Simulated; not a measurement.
Reactions of C$_{4}$H$_{2}$F$_{2}$Si, SMILES `C#C[Si](F)(F)C#C`.

Program: an electronic-structure code. Geometries: PBE0-D4/def2-TZVP. ΔE: electronic, gas phase. CCSD(T)/CBS is the MP2 limit (def2-TZVPP, def2-QZVPP) plus CCSD(T) − MP2 in def2-TZVPP, frozen cores. This one scheme is used for every species. DFT in def2-TZVPP. For Ga, Ge outer-core shells are correlated without core-valence functions, which leaves a few kJ/mol of doubt a bond. Scalar relativity is left out up to krypton. One conformer a species, not always the lowest.

| reaction | RPA@PBE/def2-TZVPP (kJ/mol) | ωB97X-V (kJ/mol) | CCSD(T)/CBS(def2) (kJ/mol) |
| --- | --- | --- | --- |
| `C#C[Si](F)(F)C#C` + `[AlH2][GeH3]` → `C#[C][AlH][GeH3]` + `C#C[SiH](F)F` | -28 | -26 | -28 |
| `C#C[Si](F)(F)C#C` + `N=CO` → `C#C/N=C/O` + `C#C[SiH](F)F` | 91 | 80 | 92 |
| `C#C[Si](F)(F)C#C` + SiH₄ → `C#C[SiH3]` + `C#C[SiH](F)F` | 8 | 6 | 6 |
| `C#C[Si](F)(F)C#C` + `N=CO` → `C#C[SiH](F)F` + `C#COC=N` | 150 | 146 | 157 |
| `C#C[Si](F)(F)C#C` + `[F][Ga]([F])[Cl]` → `C#C[Si](F)(F)Cl` + `C#[C][Ga]([F])[F]` | 6 | 7 | 5 |

Largest T1 diagnostic: 0.015, for `C#C/N=C/O`.

Wall-clock times of runs on species here (4 to 9 atoms): PBE0-D4/def2-TZVPP single point (12 runs), 0.45 to 4.5 s each; PBE0-D4/def2-TZVP vibrational analysis (12 runs), 9 s to 3.4 min each. They ran on 2 to 4 threads of various AMD EPYC and Arm Neoverse processors (where recorded). Some hosts were shared with other jobs. The program was a development build.
